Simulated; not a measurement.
Problem. Numerical settings for neutral mendelevium, [Rn] 5f13 7s2. Method: Dirac Kohn-Sham, BLYP, spin-unpolarised, spherical densities, point nucleus; open shells fill j = l - 1/2 first; computed with a radial shooting solver on a logarithmic mesh with Libxc functionals. The defaults (mesh step 0.008 in ln r, mesh end at 40 bohr or more with all orbitals vanishing there, Anderson mixing 0.5 over 9 steps, residual threshold near 1e-9 with the energy settled to 1e-9 hartree or 1e-11 of itself, here a cap of 97 iterations) give E = -35859.577 hartree and 5f7/2 at -4.003 eV in 16 iterations. Run on one thread of a shared host, so times are rough (Intel(R) Xeon(R) 6975P-C): 0.2 s of CPU time, 0.2 s wall, 16 iterations on 2728 mesh points. One setting is changed at a time: mesh step in ln r 0.03; mesh step in ln r 0.2; mesh step in ln r 0.012; mesh end (bohr) 1; mesh end (bohr) 2; residual threshold 0.001; residual threshold 1e-13; mixing 2.5; linear mixing, mixing 0.2; linear mixing, mixing 1; mixing history 3; iteration cap 2. Which runs fail to converge, and which converge to a wrong energy?

Solution. Not converged within the cap: mesh step in ln r 0.2; linear mixing, mixing 1; iteration cap 2. Settled on a wrong energy, with an occupied level pushed above zero by the early mesh end: mesh end (bohr) 1 (+480 hartree); mesh end (bohr) 2 (+23.4 hartree). Apart from these: no run marked as converged misses the energy by more than 1 mhartree.
